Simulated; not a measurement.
Mulliken charges of C3H3FO3 (`O=C1OCC(F)O1`) from PBE/def2-TZVPP (PBE0-D4/def2-TZVP geometry).

```csv
atom,x (Å),y (Å),z (Å),charge (e)
O1,-2.462,-0.693,-0.803,-0.204
C2,-1.368,-0.419,-0.458,0.245
O3,-0.596,-1.150,0.364,-0.170
C4,0.691,-0.562,0.461,0.004
C5,0.493,0.819,-0.141,0.183
F6,0.328,1.753,0.842,-0.163
O7,-0.689,0.697,-0.859,-0.161
H8,0.991,-0.505,1.506,0.102
H9,1.408,-1.159,-0.108,0.087
H10,1.287,1.169,-0.801,0.076
```

Q: By hand: the dipole of these point charges (1 e Å = 4.8032 D).

A: Σ q r = (0.740, -0.080, 0.050) e Å, of length 0.746 e Å = 3.58 D.

Q: How does the dipole of the full density compare? (An estimate is asked.)

A: The calculation gave: (0.938, -0.030, 0.097) e Å, 4.53 D; the point charges give 0.79 times that, at 5° from its direction.

Point charges leave out the atoms' own dipoles, such as those of lone pairs, and Mulliken's split depends on the basis, so the two needn't agree.

Wall times of runs on this molecule (10 atoms): PBE0-D4/def2-TZVPP single point, 3.1 s; PBE0-D4/def2-TZVP relaxation, 44 s; PBE0-D4/def2-TZVP vibrational analysis, 3.1 min. They ran on 4 threads of Arm Neoverse V1. The hosts were shared, so the times are rough. The program was a development build.
